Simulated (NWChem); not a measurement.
```
            SMILES   formula       geometry optimised at
-  ---------------  --------  --------------------------
A    C=CN(C)[SiH3]   C3H9NSi  B3LYP/6-31G* (spherical d)
B  O[SiH2]O[SiH2]O   Si2H6O3         PBE-D3(BJ)/def2-SVP
C    O[Si@H](C#C)N  C2H5NOSi               PBE0/def2-SVP
D      O=C[SiH2]CF  C2H5FOSi               PBE0/def2-SVP
```

Problem. Rank by solvation free energy in water, lowest first, as NWChem gives it at PBE0/def2-SVP with SMD on gas-phase geometries. Flexible species stand in one conformer each, which need not be the lowest.

Solution. B (-6.0 kcal/mol), C (-5.1 kcal/mol), D (-1.2 kcal/mol), A (1.8 kcal/mol)
